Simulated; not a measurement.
Te I, 52 electrons, occupied as [Kr] 4d10 5s2 5p3 6s1 (not the ground configuration). Method: scalar-relativistic Kohn-Sham, LDA (Slater exchange, Perdew-Wang correlation), spin-polarised, spherical densities, finite nucleus; open shells are filled with parallel spins first (spin-orbit coupling, left out, can overturn this in heavy ions); Fermi nuclear charge, rms radius 4.7423 fm; computed with a radial shooting solver on a logarithmic mesh with Libxc functionals.

Normalised radial functions P(r) = r R(r), r in bohr:

```
   r/bohr * 4p down (the largest magnitude, 1.26, reaches the edge; | marks zero)
 0.004738                             *
  0.00556                             |*
 0.006524                             |*
 0.007656                             |*
 0.008985                             |*
  0.01054                             |*
  0.01237                             | *
  0.01452                             | *
  0.01704                             |  *
  0.01984                             |   *
  0.02328                             |    *
  0.02732                             |     *
  0.03206                             |      *
  0.03762                             |       *
  0.04415                             |        *
  0.05181                             |         *
   0.0608                             |         *
  0.07135                             |         *
  0.08372                             |       *
  0.09825                             |     *
   0.1153                             | *
   0.1353                          *  |
   0.1575                     *       |
   0.1848                 *           |
   0.2169              *              |
   0.2546              *              |
   0.2987                 *           |
   0.3506                        *    |
   0.4114                             |   *
   0.4828                             |             *
   0.5665                             |                     *
   0.6648                             |                         *
   0.7802                             |                          *
   0.9156                             |                       *
    1.074                             |                  *
    1.251                             |            *
    1.468                             |       *
    1.723                             |   *
    2.021                             | *
    2.372                             |*
    2.784                             *
    3.267                             *
    3.834                             *
    4.499                             *
    5.279                             *
    6.195                             *
     7.27                             *
    8.464                             *
    9.932                             *
    11.66                             *
    13.68                             *
    16.05                             *
    18.84                             *
     22.1                             *
```

4p down: eigenvalue -118.15 eV, 2 radial nodes at r = 0.123, 0.384 bohr, <r> = 0.821 bohr, 90 % of the charge inside 1.20 bohr.

Run time: the calculation behind this took 0.18 s (wall time) on one thread (processor not recorded).
